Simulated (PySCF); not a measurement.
Several molecules and their computed UV-vis stick spectra, shuffled. Level of theory: TDDFT PBE0/def2-SVPD, vertical, gas phase, core orbitals frozen in the response in PySCF 2.14.0, density-fitted response routines. Geometries: PBE0-D3(BJ)/def2-SVP; one conformer of each isolated species. Triplets are in the Tamm–Dancoff approximation. Relativistic effects are left out although some hold elements past zinc.

A. `[F][Ge]([F])([F])[F]`
B. `[SiH3]OC(C)C`
C. `CC(C)O[SiH2]O`
D. `CC1(Cl)CC1`
E. `F[C@@H]([SiH3])[GeH3]`

Lowest singlet levels (six at most, fewer where fewer were computed) with oscillator strengths:

1. 6.83 eV (f 0.003); 7.62 eV (f 0.015); 7.66 eV (f 0.015); 7.97 eV (f 0.000); 8.25 eV (f 0.041); 8.33 eV (f 0.005); T1 6.53 eV
2. 6.64 eV (f 0.001); 7.23 eV (f 0.004); 7.38 eV (f 0.046); 7.97 eV (f 0.040); 8.11 eV (f 0.002); 8.25 eV (f 0.000); T1 6.02 eV
3. 7.14 eV (f 0.012); 7.54 eV (f 0.013); 7.78 eV (f 0.032); 7.97 eV (f 0.005); 8.08 eV (f 0.006); 8.17 eV (f 0.051)
4. 8.79 eV (f 0.000 summed over 3 states); 9.43 eV (f 0.000 summed over 2 states); 9.51 eV (f 0.392 summed over 3 states); 11.37 eV (f 0.098 summed over 3 states); 12.36 eV (f 0.000); 12.46 eV (f 0.000 summed over 3 states); T1 8.34 eV
5. 7.03 eV (f 0.055); 7.25 eV (f 0.000); 7.65 eV (f 0.269); 7.82 eV (f 0.005); 7.86 eV (f 0.007); 8.01 eV (f 0.004); T1 6.47 eV

Question: Which spectrum belongs to which structure?

Answer: 1 = B, 2 = D, 3 = C, 4 = A, 5 = E.
- A: S1 at 8.79 eV, HOMO-2/HOMO-1/HOMO→LUMO (≥95%); Löwdin shares by element: HOMO (one of a set within 0.03 eV) fluorine 96% or more; LUMO fluorine 44% or more, germanium 41%; HOMO -12.91 and LUMO -2.20 eV; point group Td, 9 of its 15 listed states under f = 0.0005.
- B: S1 at 6.83 eV, HOMO→LUMO (96%); Löwdin shares by element: HOMO oxygen 48%, silicon 13%, hydrogen 8% or more, carbon 7% or more (atoms not listed hold the other 24%); LUMO silicon 33%, hydrogen 28% or more (atoms not listed hold the other 39%); HOMO -8.00 and LUMO 0.26 eV.
- C: S1 at 7.14 eV, HOMO→LUMO (93%); Löwdin shares by element: HOMO oxygen 46% or more, carbon 18% or more, silicon 11% (atoms not listed hold the other 26%); LUMO oxygen 36%, silicon 27%, hydrogen 16% or more (atoms not listed hold the other 20%); HOMO -8.14 and LUMO 0.22 eV.
- D: S1 at 6.64 eV, HOMO→LUMO (89%), HOMO→LUMO+1 (9%); Löwdin shares by element: HOMO chlorine 46%, carbon 44% or more; LUMO chlorine 44%, carbon 18% or more, hydrogen 13% or more (atoms not listed hold the other 26%); HOMO -7.73 and LUMO 0.50 eV; point group Cs, 1 of its 6 listed states under f = 0.0005.
- E: S1 at 7.03 eV, HOMO→LUMO (62%), HOMO→LUMO+1 (26%); Löwdin shares by element: HOMO carbon 32%, fluorine 22%, germanium 17%, silicon 13% (atoms not listed hold the other 17%); LUMO germanium 24%, silicon 21%, carbon 11%, hydrogen 6% or more (atoms not listed hold the other 37%); HOMO -8.26 and LUMO 0.07 eV.
C and E have S1 within 0.11 eV of each other; their strongest listed levels stand at 8.17 eV (f 0.051) and 7.65 eV (f 0.269).

A slash joins orbitals within 0.01 eV of each other, whose weights are summed (≥ marks a lower bound).

Timing: 5 timed runs behind this (TDDFT PBE0/def2-SVPD; inputs of 5 to 16 atoms) needed 11 to 70 s of wall time each (median 44 s), on one thread (processor not recorded).
